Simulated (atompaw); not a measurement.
## Pseudopotential generation for lutetium: PAW (atompaw), PBE, scalar-relativistic.

```
Element                 : Lu
Generator               : atompaw 4.2.0.5
Type                    : PAW
Functional              : PBE
Relativity              : scalar-relativistic
Frozen core             : [Kr] 4d10 4f14
Valence charge          : 11
Reference configuration : 5s2 5p6 5d1 6s1 6p0 (charge +1)
Partial waves           : 5s (bound): rc 1.95 bohr; 6s (bound): rc 3.00 bohr; 5p (bound): rc 1.55 bohr; 6p (bound, empty): rc 3.00 bohr; 5d (bound): rc 3.00 bohr; 5d channel at 0.35 Ry: rc 3.00 bohr
Local potential         : bessel scheme, radius 2.65 bohr
Core correction         : smooth core density matched at 2.35 bohr
Augmentation charge     : sinc compensation charge, radius 2.40 bohr; PAW radius 3.00 bohr; waves and projectors: custom rrkj gramschmidtortho
```

All-electron outer shells of the reference configuration (PBE, scalar-relativistic, ld1.x):

```
shell  level (eV)  outermost node (bohr)  outermost maximum (bohr)
   5s      -67.77                   0.57                      1.04
   5p      -38.38                   0.61                      1.19
   4f      -16.33                      –                      0.47
   6s      -10.21                   1.41                      2.93
   5d       -7.87                   0.68                      1.80
   6p       -6.02                   1.71                      3.81
```

Problem. Does the generator finish with these settings?

Solution. Yes, a potential is produced.

Problem. Estimate the cutoffs (Ry, on a coarse ladder) from which the occupation-weighted sum of valence levels, in a spherical-Bessel basis at the reference potential, stays within 10 and 1 mRy of its value at 400 Ry.

Solution. 30 Ry and 55 Ry.

Problem. Does the potential have ghost states?

Solution. No extra level below or beside the all-electron valence levels (s, p, d, f tested).

Problem. Is the overlap operator S = 1 + Σ q|β⟩⟨β| positive definite (Bessel basis up to 400 Ry)?

Solution. Yes: its lowest eigenvalue is 0.31 (d channel).

Problem. Which valence shell sets the plane-wave cutoff?

Solution. 5p: its level needs 35 Ry to come within 1 mRy, against 18 Ry for 5s.

Timing: the atompaw run behind this took 21 s of wall time on one thread (processor not recorded).
